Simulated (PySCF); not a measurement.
Several orderings of computed values.

All species are isolated and taken at one optimised geometry, non-relativistic unless stated; the electronic structure was computed with PySCF and density fitting.

The conformers computed, where there is a choice (atom-mapped SMILES and torsion angles):
- `[Cl:1][B:2]([Cl:3])[c:4]1[cH:5][cH:6][s:7][cH:8]1`: Cl1–B2–C4–C5 -1°
- `[CH3:1][B:2]([CH3:3])[SiH2:4][GeH2:5][GeH3:6]`: C1–B2–Si4–Ge5 77°, B2–Si4–Ge5–Ge6 35°
- `[CH3:1][C:2]([CH3:3])([CH3:4])[AsH:5][SiH3:6]`: C1–C2–As5–Si6 44°
- `[CH3:1][N:2]([CH3:3])[C:4](=[O:5])[GeH2:6][SH:7]`: C1–N2–C4–O5 -178°, N2–C4–Ge6–S7 58°, H–S7–Ge6–C4 53°
- `[CH2:1]=[CH:2][C@@H:3]1[CH2:4][C@:5]1([CH3:6])[C:7](=[O:8])[Br:9]`: C1–C2–C3–C4 -149°, C4–C5–C7–O8 -14°

(1) Rank by vertical ionisation energy, lowest first (ΔSCF CAM-B3LYP/def2-SVPD at PBE0-D3(BJ)/def2-SVP geometries).
A. `ClB(Cl)c1ccsc1`
B. `CN(C)[C](=O)[GeH2][SH]`
C. `[GeH3][GeH2][SiH2]B(C)C`
D. `CC(C)(C)[AsH][SiH3]`

(2) By how much do the two ends of that ranking differ?

(3) Rank by HOMO–LUMO gap, highest first (CAM-B3LYP/def2-SVPD at PBE0-D3(BJ)/def2-SVP geometries).
A. `CC(C)(C)[AsH][SiH3]`
B. `ClB(Cl)c1ccsc1`
C. `CB(C)[SiH2][GeH2][GeH3]`
D. `CN(C)[C](=O)[GeH2][SH]`

(4) Rank by electronic spatial extent ⟨r²⟩ about the centre of nuclear charge, lowest first (CAM-B3LYP/def2-SVPD at PBE0-D3(BJ)/def2-SVP geometries).
A. `c1sccc1B(Cl)Cl`
B. `CC(C)(C)[AsH][SiH3]`
C. `CN(C)[C](=O)[GeH2][SH]`
D. `CB(C)[SiH2][GeH2][GeH3]`

(5) Give the two extremes of that set in Å².

(6) Rank by smallest rotational constant, lowest first (PBE0-D3(BJ)/def2-SVP).
A. `ClB(Cl)C1=CSC=C1`
B. `O=C(Br)[C@@]1(C)C[C@H]1C=C`
C. `CC(C)(C)[AsH][SiH3]`
D. `CN(C)[C](=O)[GeH2][SH]`

(7) Rank by lowest triplet excitation (Tamm–Dancoff), highest first (TDA CAM-B3LYP/def2-SVPD at PBE0-D3(BJ)/def2-SVP geometries).
A. `CN(C)[C](=O)[GeH2][SH]`
B. `CB(C)[SiH2][GeH2][GeH3]`
C. `s1cc(cc1)B(Cl)Cl`
D. `[SiH3][AsH]C(C)(C)C`

(8) Rank by static isotropic polarisability, highest first (CAM-B3LYP/def2-SVPD at PBE0-D3(BJ)/def2-SVP geometries).
A. `ClB(Cl)c1ccsc1`
B. `CN(C)[C](=O)[GeH2][SH]`
C. `CB(C)[SiH2][GeH2][GeH3]`
D. `CC(C)(C)[AsH][SiH3]`

(9) By how much do the two ends of that ranking differ?

## Answers

(1) D (8.79 eV), B (8.95 eV), C (9.17 eV), A (9.31 eV).

(2) By 0.52 eV, between `ClB(Cl)c1ccsc1` and `CC(C)(C)[AsH][SiH3]`.

(3) A (9.04 eV), D (8.57 eV), C (8.23 eV), B (7.71 eV).

(4) B (1238 bohr²), C (1527 bohr²), A (1819 bohr²), D (2033 bohr²).

(5) `CC(C)(C)[AsH][SiH3]`: 347 Å²; `CB(C)[SiH2][GeH2][GeH3]`: 569 Å².

(6) A (0.546 GHz), B (0.614 GHz), D (0.767 GHz), C (1.102 GHz).

(7) D (5.04 eV), A (4.24 eV), B (3.88 eV), C (3.46 eV).

(8) C (138.5 au), D (113.1 au), A (105.2 au), B (102.9 au).

(9) By 35.6 au, between `CB(C)[SiH2][GeH2][GeH3]` and `CN(C)[C](=O)[GeH2][SH]`.

Wall-clock times with 11 to 19 atoms in the input: PBE0-D3(BJ)/def2-SVP geometry optimisation (4 runs), 54 s to 5.1 min each; TDDFT CAM-B3LYP/def2-SVPD (4 runs), 2.6 to 12 min each. They ran on one thread of Arm Neoverse N1 or Arm Neoverse V2 (where recorded). The times give a sense of scale, and aren't a controlled comparison. Some hosts were shared with other jobs.
